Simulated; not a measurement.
**Loss of H2: C2H3Cl2Si → C2HCl2Si + H2**

Species: C2H3Cl2Si `[H]/[C]=C\[SiH](Cl)Cl`, doublet; C2HCl2Si `C#C[Si](Cl)Cl`, doublet; H2 (hydrogen), singlet. 

Shapes, held fixed at every level: PBE0-D4/def2-TZVP. Flexible molecules stand in one conformer, not always the lowest. Programs: an electronic-structure code. Electronic energies: no zero-point or thermal term.

```
               level                    kind  ΔE (kJ/mol) core time (sum over the molecules)
       HF/def2-TZVPP            Hartree–Fock       +134.2                                  –
   PBE-D4/def2-TZVPP                     GGA       +103.8                               21 s
r2SCAN-D4/def2-TZVPP                meta-GGA       +114.3                               43 s
  PBE0-D4/def2-TZVPP           global hybrid       +122.3                               38 s
  wB97M-V/def2-TZVPP  range-separated hybrid       +115.0                               94 s
  wB97X-V/def2-TZVPP  range-separated hybrid       +123.8                               82 s
   B2PLYP/def2-TZVPP           double hybrid        +95.1                               45 s
```

B2PLYP/def2-TZVPP gives ΔE = +95.1 kJ/mol; the levels span +95.1 to +134.2. The median of the levels is +115.0. No measured value is set beside it here. Spin contamination: C2H3Cl2Si (⟨S²⟩ up to 0.92). Open shells run unrestricted unless RO is named. Core time is wall time times threads, on shared x86 and Arm servers, and rough.

Time and hardware: 23 timed runs behind this (inputs of 2 to 8 atoms) needed 0.05 s to 3.2 min of wall time each (median 6 s), on 2 to 4 threads of AMD EPYC 7R13 or Arm Neoverse V2 (where recorded), plus one NVIDIA H100 GPU for one of the runs. Some hosts and some GPUs were shared with other jobs. The program was a development build.
